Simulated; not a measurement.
Reactions of BF2H3OSi, SMILES `B[Si](O)(F)F`.

Computed with an electronic-structure code on PBE0-D4/def2-TZVP structures; ΔE is electronic, products minus reactants. CCSD(T)/CBS is the MP2 limit (def2-TZVPP, def2-QZVPP) plus CCSD(T) − MP2 in def2-TZVPP, frozen cores. This one scheme is used for every species, atoms too. Functionals use def2-TZVPP. Open shells (•) are unrestricted, without spin–orbit coupling. Spin–orbit coupling would lower the free atoms: a little for B, F, O, Si. Bonds to Se are less sure, by a few kJ/mol each and by 10 to 20 or more in all where they break to atoms, as the def2 sets lack core-valence functions. Scalar relativity is left out up to krypton. Each species was taken in one conformer, which may not be the lowest.

| reaction | B2PLYP (kJ/mol) | MP2/CBS(def2) (kJ/mol) | PBE-D4 (kJ/mol) |
| --- | --- | --- | --- |
| `B[Si](O)(F)F` + CH₃OH → `CO[Si](O)(F)F` + BH₃ | -139 | -144 | -115 |
| `B[Si](O)(F)F` + H–F → `O[Si](F)(F)F` + BH₃ | -176 | -175 | -147 |
| `B[Si](O)(F)F` + `CC[SeH]` → `B[Se]CC` + `O[SiH](F)F` | -130 | -142 | -130 |
| `B[Si](O)(F)F` → B• + 2 F• + 3 H• + O• + Si• | 3125 | 3270 | 3180 |
| `B[Si](O)(F)F` → `BF` + `O[Si]F` | 113 | 137 | 111 |
| `B[Si](O)(F)F` + H₂ → `B[SiH](F)F` + H₂O | 108 | 111 | 103 |
| `B[Si](O)(F)F` + SiH₄ → `B[Si](O)(F)[SiH3]` + H–F | 185 | 179 | 149 |
| `B[Si](O)(F)F` + `O[SiH](O)O` → `O[SiH](O)O[Si](O)(F)F` + BH₃ | -159 | -166 | -136 |
| `B[Si](O)(F)F` + H₂O → `B[Si](O)(O)F` + H–F | 45 | 42 | 40 |
| `B[Si](O)(F)F` + HCl → `B[Si](O)(F)Cl` + H–F | 52 | 41 | 37 |

(1) Give the CCSD(T)/CBS values in the same order. (Best estimate.)

Largest T1 diagnostic: 0.015, for `O[Si]F`.

## Answers

(1) The program gave: -138, -170, -132, 3164, 129, 106, 174, -161, 43, 46 kJ/mol.

Wall times of runs on species here (2 to 12 atoms): PBE-D4/def2-TZVPP single point (21 runs), 0.1 to 5.5 s each on 2 to 4 threads, plus one NVIDIA H100 GPU for one of the runs; PBE0-D4/def2-TZVP vibrational analysis (18 runs), 0.15 s to 2.4 min each on 2 to 4 threads. They ran on various AMD EPYC and Arm Neoverse processors (where recorded). Some hosts and some GPUs were shared, and the program was a development build.
